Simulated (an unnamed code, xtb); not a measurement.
# Two isomers of C4H3N3O

We compare a, `N#Cc1cnoc1N`, a singlet, with b, `c1nc2n[nH]cc2o1`, a singlet. Both are isolated molecules in the gas phase, relaxed with r2SCAN-D4/def2-SVP; the shapes shown needn't be the lowest conformers.

a (Å):

```xyz
11

C    -0.9133   -0.8810   -2.5312
C    -1.6850   -0.5279   -1.4068
C    -3.0420   -0.8244   -1.0689
C    -1.2584    0.2271   -0.3126
N    -0.2400   -1.1551   -3.4458
N    -3.4043   -0.3210    0.0803
N    -0.0886    0.8259   -0.0387
O    -2.2521    0.3535    0.5619
H    -3.7641   -1.4010   -1.6492
H     0.7101    0.6412   -0.6318
H     0.0645    1.2224    0.8796
```

b (Å):

```xyz
11

C    -0.5841   -2.0757   -1.4061
C    -1.0655   -0.0529   -1.6478
C    -2.1913    0.6354    0.1534
C    -1.5763   -0.4665   -0.4058
N    -0.4330   -1.1193   -2.2617
N    -1.3168    1.2304   -1.9069
N    -1.9916    1.6055   -0.8053
O    -1.2700   -1.7786   -0.2372
H    -0.2372   -3.1060   -1.4819
H    -2.3106    2.5661   -0.7432
H    -2.7246    0.8392    1.0782
```

Quicker runs give these differences E(b) − E(a): GFN2-xTB −148.66 kJ/mol; HF/STO-3G +13.85 kJ/mol (at GFN2-xTB geometries); r2SCAN-D4/def2-SVP//GFN2-xTB −25.45 kJ/mol.

Problem. Estimate which is lower in electronic energy at CCSD(T)/def2-SVP + ΔMP2/def2-TZVPP, and by roughly how much.

Solution. Not settled: CCSD(T)/def2-SVP + ΔMP2/def2-TZVPP gives E(b) − E(a) = +4.58 kJ/mol, but this leans on the basis-set step: CCSD(T) alone gives +2.94 kJ/mol.

The same difference at several levels:

```csv
level,geometry,E(b) − E(a) (kJ/mol),departure from the last row (kJ/mol),"job, with rough time for the two"
GFN2-xTB,GFN2-xTB,−148.66,−153.24,optimisation
HF/STO-3G,GFN2-xTB,+13.85,+9.27,"single point, 0.44 s"
r2SCAN-D4/def2-SVP//GFN2-xTB,GFN2-xTB,−25.45,−30.03,"single point, 2.7 s"
r2SCAN-D4/def2-SVP,r2SCAN-D4/def2-SVP,−25.57,−30.14,"optimisation, 26 s"
HF/def2-SVP,r2SCAN-D4/def2-SVP,+33.62,+29.04,part of the CCSD(T) run
MP2/def2-SVP,r2SCAN-D4/def2-SVP,−8.00,−12.58,part of the CCSD(T) run
CCSD(T)/def2-SVP,r2SCAN-D4/def2-SVP,+2.94,−1.64,single point
CCSD(T)/def2-SVP + ΔMP2/def2-TZVPP,r2SCAN-D4/def2-SVP,+4.58,,"single point, 53 s"
```

As drawn, b has 3 C∷N, 1 N∷N, 1 C∷O, 1 C–H in place of 1 C≡N, 1 C–C, 1 N∷O, 1 C–N, 1 N–H (∷ is an aromatic bond). Structure a has a 5-membered ring (with an aromatic ring), b 2 5-membered rings (with an aromatic ring).

GFN2-xTB, r2SCAN-D4/def2-SVP//GFN2-xTB, r2SCAN-D4/def2-SVP, MP2/def2-SVP put the two in the other order. The largest departure from CCSD(T)/def2-SVP + ΔMP2/def2-TZVPP is that of GFN2-xTB, 153.24 kJ/mol. The last row adds to CCSD(T) the change of the MP2 difference between the two basis sets, here +1.64 kJ/mol.

With thermal terms from frequencies at re-optimised GFN2-xTB minima (ideal gas, soft modes damped towards free rotors, one conformer each, 298.15 K, 1 atm): the zero-point term adds +8.83 kJ/mol; ΔH is +8.57 and ΔG +18.90 kJ/mol.

The correlated steps freeze 8 core orbitals. Run with the unnamed code, xtb 6.7.1; the last row on 2 threads of Intel(R) Xeon(R) Platinum 8559C (Emerald Rapids) on a shared host.
